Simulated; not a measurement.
All-electron atom: Fr34+ in [Kr] 4d10 4f7 (the NIST ground configuration). All-electron calculation, non-relativistic Kohn-Sham, exchange-only LDA, spin-polarised, spherical densities, point nucleus; open shells are filled with parallel spins first (spin-orbit coupling, left out, can overturn this in heavy ions); relativity is left out, which matters for an element this heavy. Program: a radial shooting solver on a logarithmic mesh with Libxc functionals.

Unscreened Slater integrals over Kohn-Sham orbitals (hartree). They are taken over the spin-up orbitals.

integral,value
"F0(4f,4f)",2.6346
"F2(4f,4f)",1.3970
"F4(4f,4f)",0.91191
"F6(4f,4f)",0.66726
"F0(4f,4d)",2.5120
"F2(4f,4d)",1.2538
"F4(4f,4d)",0.81359
"G1(4f,4d)",1.3015
"G3(4f,4d)",0.89175
"G5(4f,4d)",0.65329
"F0(4f,4p)",2.4783
"F2(4f,4p)",1.2406
"G2(4f,4p)",0.96392
"G4(4f,4p)",0.70981
"F0(4f,4s)",2.4706
"G3(4f,4s)",0.80162
"F0(4d,4d)",2.4440
"F2(4d,4d)",1.2522
"F4(4d,4d)",0.85045
"F0(4d,4p)",2.4130
"F2(4d,4p)",1.2424
"G1(4d,4p)",1.5247
"G3(4d,4p)",0.98053
"F0(4d,4s)",2.4048
"G2(4d,4s)",1.1673
"F0(4p,4p)",2.3902
"F2(4p,4p)",1.2542
"F0(4p,4s)",2.3825
"G1(4p,4s)",1.6131
"F0(4s,4s)",2.3761

Derived for the open shells (J is the average intra-shell exchange parameter used in DFT+U). 4f: F4/F2 = 0.653, F6/F2 = 0.478, J = (286 F2 + 195 F4 + 250 F6)/6435 = 0.1156 hartree.

Cost: the run behind this needed 0.27 s on one thread of Arm Neoverse N1. The host was shared, so the time is rough.
